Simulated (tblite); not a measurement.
Problem. Give a GFN2-xTB geometry of `C/C=C(/[SiH2]F)C(F)(F)F`.

Solution. 
```xyz
15
C4H6F4Si angstrom
C     -2.1339   -0.2509   -0.3634
C     -0.7091   -0.6556   -0.4719
C      0.3600   -0.0257    0.0168
Si     2.1366   -0.6230   -0.1724
F      2.0027   -1.9883   -1.0160
C      0.2170    1.2471    0.7789
F     -0.3450    2.2444    0.0678
F      1.4116    1.7223    1.1855
F     -0.5235    1.1277    1.8985
H     -2.5532   -0.1397   -1.3633
H     -2.6940   -1.0410    0.1371
H     -2.2713    0.6769    0.1825
H     -0.5350   -1.5752   -1.0159
H      2.7133   -0.9948    1.1076
H      2.9196    0.2837   -0.9937
```

Orientation and origin are arbitrary. Atoms count from 1 in this order. Si4 (fluorine-bound silicon) is distorted tetrahedral (angles from 104.1° to 116.4°). All 3 C–F bonds measure 1.348 Å. The C–C distances run from 1.334 Å (C2=C3, drawn double) to 1.490 Å (C3–C6, drawn single), a spread of 0.156 Å. Of the pairs four or more bonds apart, C6···H12 is among the closest relative to their van der Waals radii: 2.62 Å, 90 % of the sum of Bondi's values.

Bonds between heavy atoms (Å): C1–C2 1.485, C2=C3 1.334, C3–Si4 1.884, Si4–F5 1.610, C3–C6 1.490, C6–F7 1.348, C6–F8 1.348, C6–F9 1.348.

Structure optimised with GFN2-xTB, isolated species.

Point group: Cs (tolerance 0.08 Å). Its GFN2-xTB frequencies are all real (lowest 39 cm⁻¹). The numbers are those of one conformer (C2–C3–Si4–F5 0°). 3 starts were optimised and ended at 0.00, 0.01 and 2.26 kcal/mol (GFN2-xTB); the lowest of these is shown.

The numbers are calculated, not measured.
